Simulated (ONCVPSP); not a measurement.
# PBE ONCV dataset for krypton, scalar-relativistic all-electron reference.

| Quantity | Value |
| --- | --- |
| Element | krypton (Kr) |
| Generator | ONCVPSP 4.0.1 |
| Type | optimised norm-conserving Vanderbilt (ONCV) |
| Functional | PBE |
| Relativity | scalar-relativistic |
| Frozen core | [Ar] 3d10 |
| Valence charge | 8 |
| Reference configuration | 4s2 4p5 (charge +1) |
| Partial waves | 4s: rc 1.10 bohr, ncon 4, nbas 7, qcut 6.8 1/bohr, local; 4p: rc 1.25 bohr, ncon 3, nbas 7, qcut 6.2 1/bohr, 1 projector; d scattering state at 0.31 Ha: rc 1.15 bohr, ncon 3, nbas 7, qcut 9.7 1/bohr, 2 projectors, debl 3.5 Ha |
| Local potential | the s channel |
| Core correction | none |

All-electron outer shells of the reference configuration (PBE, scalar-relativistic, ld1.x):

```json
{"shell": "3p", "level (eV)": "-207.10", "outermost node (bohr)": "0.20", "outermost maximum (bohr)": "0.46"}
{"shell": "3d", "level (eV)": "-93.30", "outermost node (bohr)": "–", "outermost maximum (bohr)": "0.41"}
{"shell": "4s", "level (eV)": "-33.98", "outermost node (bohr)": "0.64", "outermost maximum (bohr)": "1.32"}
{"shell": "4p", "level (eV)": "-19.55", "outermost node (bohr)": "0.67", "outermost maximum (bohr)": "1.52"}
```

Task: Does this generation succeed?

Result: No. ONCVPSP 4.0.1 stopped with "ERROR pspot: first pseudo wave function has node, program will stop": the optimised pseudo-wave of the first projector has a node, so the radial equation cannot be inverted for a potential. It happened in the s channel.

Cost: the ONCVPSP run behind this lasted 0.15 s of wall time on one thread (processor not recorded).
